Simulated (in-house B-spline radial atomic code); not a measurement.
**Ionising neutral californium with different functionals**

Computed with a radial B-spline atomic code at the basis-set limit: scalar-relativistic (spin-free X2C) Hamiltonian, Fermi nucleus of rms radius 5.84348 fm, spin-polarised at highest spin, spherical fractional occupations for the functionals, and exact exchange of hybrids averaged over the configuration. The ionisation energy is the difference of two self-consistent energies, [Rn] 5f10 7s2 → [Rn] 5f10 7s1, without Breit or QED terms; ε is the level of the shell that loses the electron (its least bound occupied spin orbital). There is no spin-orbit coupling in this Hamiltonian.

```json
{"method": "PBE0", "rung": "global hybrid", "ΔSCF (eV)": "?", "-ε(7s) (eV)": "?"}
{"method": "B3LYP", "rung": "global hybrid", "ΔSCF (eV)": "6.34", "-ε(7s) (eV)": "4.34"}
{"method": "TPSSh", "rung": "global hybrid", "ΔSCF (eV)": "6.00", "-ε(7s) (eV)": "4.00"}
{"method": "BHandHLYP", "rung": "global hybrid", "ΔSCF (eV)": "6.06", "-ε(7s) (eV)": "4.83"}
{"method": "r2SCAN0", "rung": "global hybrid", "ΔSCF (eV)": "5.96", "-ε(7s) (eV)": "4.44"}
{"method": "B97-1", "rung": "global hybrid", "ΔSCF (eV)": "6.37", "-ε(7s) (eV)": "4.25"}
{"method": "HSE06", "rung": "range-separated hybrid", "ΔSCF (eV)": "6.10", "-ε(7s) (eV)": "4.08"}
{"method": "wB97X", "rung": "range-separated hybrid", "ΔSCF (eV)": "?", "-ε(7s) (eV)": "?"}
{"method": "CAM-B3LYP", "rung": "range-separated hybrid", "ΔSCF (eV)": "6.25", "-ε(7s) (eV)": "5.31"}
{"method": "LC-wPBE", "rung": "range-separated hybrid", "ΔSCF (eV)": "5.86", "-ε(7s) (eV)": "6.06"}
```

What does PBE0 give?

ΔSCF 6.08 eV, and -ε(7s) = 4.38 eV.

What does wB97X give?

ΔSCF 6.45 eV, and -ε(7s) = 6.14 eV.

Among the functionals, which spreads more, the ΔSCF values or the orbital energies?

The orbital energies: ΔSCF values span about 0.59 eV and the orbital energies 2.15 eV.

How do they compare with the NIST value?

NIST lists 6.282 eV (measured, ground level to ground level). Errors run from -0.42 to +0.17 eV; CAM-B3LYP is closest (-0.03 eV), but part of that can be cancellation, since the calculations leave out spin-orbit coupling, Breit-QED terms, multiplet and fine-structure energies.

Time and hardware: 10 timed runs behind this took 0.77 to 8.8 s of wall time each (median 1.1 s), on one thread (processor not recorded).
